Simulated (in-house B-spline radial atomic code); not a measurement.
Successive ionisation energies of mendelevium; each step leads to the configuration of the next row (after the last: bare). Dirac energy differences include first-order Breit, QED and recoil terms. NIST's values go from ground level to ground level; the uncertainty of those that are theory runs from under 0.1 % in few-electron ions to several per cent in heavy many-electron ones. Computed with a B-spline radial code for spherical atoms: Dirac-Hartree-Fock, average of the configuration, finite nuclei.

| ion | configuration | ionisation energy (eV) | tabulated value (eV) | tabulated kind | computed minus tabulated (eV) | highest orbital | largest mean radius (bohr) |
| --- | --- | --- | --- | --- | --- | --- | --- |
| Md96+ | [He] 2s2 2p1 | 35775.2 | 40100 | tabulated theory | -4325 | 2p3/2 | 0.04806 |
| Md97+ | [He] 2s2 | 40995.7 | 41000 | tabulated theory | -4 | 2s1/2 | 0.047044 |
| Md98+ | [He] 2s1 | ? | ? | tabulated theory | ? | ? | ? |
| Md99+ | 1s2 | ? | ? | tabulated theory | ? | ? | ? |
| Md100+ | 1s1 | 164761.6 | 164764 | tabulated theory | -2 | 1s1/2 | 0.011689 |

**Question.** Fill in the row of Md98+.

**Answer.** ionisation energy (eV): 41535.8; tabulated value (eV): 41548; computed minus tabulated (eV): -12; highest orbital: 2s1/2; largest mean radius (bohr): 0.046874.

**Question.** Fill in the row of Md99+.

**Answer.** ionisation energy (eV): 162063.0; tabulated value (eV): 162066; computed minus tabulated (eV): -3; highest orbital: 1s1/2; largest mean radius (bohr): 0.01175.

**Question.** Where is the largest jump?

**Answer.** From Md98+ to Md99+, by a factor of 3.90 (41536 to 162060 eV); the highest orbital goes from 2s1/2 to 1s1/2.

Where a p, d or f electron is removed, the computed value is a mean over both j, so it misses the tabulated one by a part of the spin-orbit splitting; averaging over terms and missing correlation add to the gap, relatively most at low charge.

Cost: 5 timed runs behind this took 0.12 to 0.33 s of wall time each (median 0.22 s), on one thread (processor not recorded).
